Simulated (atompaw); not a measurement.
## Am (Z = 95): variants of one PAW (atompaw) potential

Base potential:

americium (Am), PAW, made with atompaw 4.2.0.5 (LDA (PW92), scalar-relativistic). Core [Xe] 4f14 5d10, reference 5f7 6s2 6p6 6d0 7s0.5 7p0 (charge +1.5). Waves: 6s (bound); 7s (bound); 6p (bound); 7p (bound, empty); 6d (bound, empty); 6d channel at 0.45 Ry; 5f (bound); 5f channel at 0.95 Ry. Local part: troulliermartins scheme with l = 4 at -0.5 Ry, radius 2.70 bohr. Core correction: smooth core density matched at 1.65 bohr. Augmentation charge: sinc compensation charge, radius 3.00 bohr; PAW radius 3.00 bohr; waves and projectors: bloechl.

Cutoffs, loose and tight: the cutoffs (Ry, on a coarse ladder) from which the occupation-weighted sum of valence levels, in a spherical-Bessel basis at the reference potential, stays within 10 and 1 mRy of its value at 400 Ry. They see the waves, projectors and local potential, not the compensation charge or the core. A dash means not determined.

A true bound ghost makes a file unfit for plane-wave use even where its test errors are small: the radial tests pick states by their node count and pass the ghost by.

| change | outcome | cutoff, loose | cutoff, tight | bound ghosts |
| --- | --- | --- | --- | --- |
| base | generated | 35 Ry | 40 Ry | none |
| reference 5f7 6s2 6p6 6d0 7s1.75 7p0 | generated | 30 Ry | 40 Ry | none |
| all radii scaled by about 0.81 (s 1.98, p 2.14, d 2.44, f 1.50 bohr); local potential troulliermartins scheme with l = 4 at -0.5 Ry, radius 2.18 bohr; augmentation sinc compensation charge, radius 2.44 bohr; PAW radius 2.44 bohr; waves and projectors: bloechl; core correction smooth core density matched at 1.34 bohr | generated | 50 Ry | 60 Ry | none |
| augmentation sinc compensation charge, radius 2.28 bohr; PAW radius 3.00 bohr; waves and projectors: bloechl | generated | 35 Ry | 40 Ry | none |
| wave 5f channel at 0.95 Ry becomes 5f channel at 0.3 Ry | generated | 35 Ry | 40 Ry | none |
| core correction smooth core density matched at 2.90 bohr | generated | 35 Ry | 40 Ry | none |

What comes out with this change to the base: waves 6s (bound): rc 2.45 bohr; 7s (bound): rc 3.00 bohr; 6p (bound): rc 2.65 bohr; 7p (bound): rc 2.80 bohr; 6d (bound): rc 3.00 bohr; 6d channel at 0.45 Ry: rc 3.00 bohr; 5f (bound): rc 1.85 bohr; 5f channel at 0.95 Ry: rc 1.85 bohr; augmentation sinc compensation charge, radius 3.00 bohr; PAW radius 3.00 bohr; waves and projectors: custom polynom vanderbiltortho?

outcome: generated; cutoff, loose: 55 Ry; cutoff, tight: 90 Ry; bound ghosts: none.

What comes out with this change to the base: local potential troulliermartins scheme with l = 4 at -0.5 Ry, radius 1.98 bohr?

outcome: generated, no UPF (negative core plus compensation charge); cutoff, loose: 80 Ry; cutoff, tight: 100 Ry; bound ghosts: s.

Cost: 8 timed runs behind this needed 9.1 to 10 s of wall time each (median 9.4 s), on one thread (processor not recorded).
